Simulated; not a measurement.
Reactions of `Cc1ccc(N)cc1`.

Gas-phase electronic energies from the program, PBE0-D4/def2-TZVP geometries. CBS: MP2 limit from def2 TZ/QZ plus the TZ coupled-cluster correction, frozen cores. This one scheme is used for every species, atoms too. For atomizations the MP2-based limit and the directly extrapolated one differ by several kJ/mol either way, and by 10 to 25 for some Ge, Se and Sn compounds, so smaller differences from it don't rank the levels. DFT in def2-TZVPP. B3LYP here is the variant with VWN-RPA as its local correlation; programs differ in this. Open shells (•) are unrestricted, without spin–orbit coupling. Spin–orbit coupling would lower the free atoms: a little for C. Each species was taken in one conformer, which may not be the lowest.

| reaction | revPBE-D4 (kcal/mol) | B3LYP-D4 (kcal/mol) | ωB97X-V (kcal/mol) | PBE0-D4 (kcal/mol) | CCSD(T)/CBS(def2) (kcal/mol) |
| --- | --- | --- | --- | --- | --- |
| `Cc1ccc(N)cc1` → `Cc1ccncc1C` | 3.4 | 3.8 | 2.5 | 4.4 | 3.4 |
| `Cc1ccc(N)cc1` → `Cc1cccnc1C` | 2.8 | 3.0 | 1.7 | 3.7 | 2.7 |
| `Cc1ccc(N)cc1` → 7 C• + 9 H• + N• | 1856.9 | 1844.9 | 1839.1 | 1867.1 | 1832.1 |
| `Cc1ccc(N)cc1` → `NCc1ccccc1` | 8.5 | 7.7 | 7.0 | 8.4 | 6.1 |
| `Cc1ccc(N)cc1` → `Cc1cccc(C)n1` | 1.8 | 1.7 | 0.4 | 2.5 | 1.6 |
| `Cc1ccc(N)cc1` → `Cc1ccccc1N` | -1.2 | -1.0 | -1.1 | -1.1 | -1.2 |
| `Cc1ccc(N)cc1` + H₂ → `Cc1ccccc1` + NH₃ | -11.9 | -15.0 | -15.5 | -14.5 | -17.0 |
| `Cc1ccc(N)cc1` → `N#CC1=CCCCC1` | 21.5 | 21.0 | 15.3 | 21.9 | 15.0 |
| `Cc1ccc(N)cc1` + H₂O → `Cc1ccc(O)cc1` + NH₃ | 3.7 | 3.1 | 2.5 | 3.5 | 3.9 |
| `Cc1ccc(N)cc1` → `Cc1cncc(C)c1` | 4.4 | 4.6 | 3.5 | 5.3 | 4.5 |

Largest T1 diagnostic: 0.012, for `Cc1cccc(C)n1`.

Wall-clock times of runs on species here (2 to 17 atoms): revPBE-D4/def2-TZVPP single point (13 runs), 0.1 to 11 s each on 2 threads, plus one NVIDIA H100 GPU for 10 of the runs; CCSD(T)/def2-TZVPP single point (13 runs), 0.1 to 33 s each on 2 threads, plus one NVIDIA H100 GPU for 10 of the runs. The processor was AMD EPYC 7R13 (where recorded). Some hosts and some GPUs were shared, and the program was a development build.
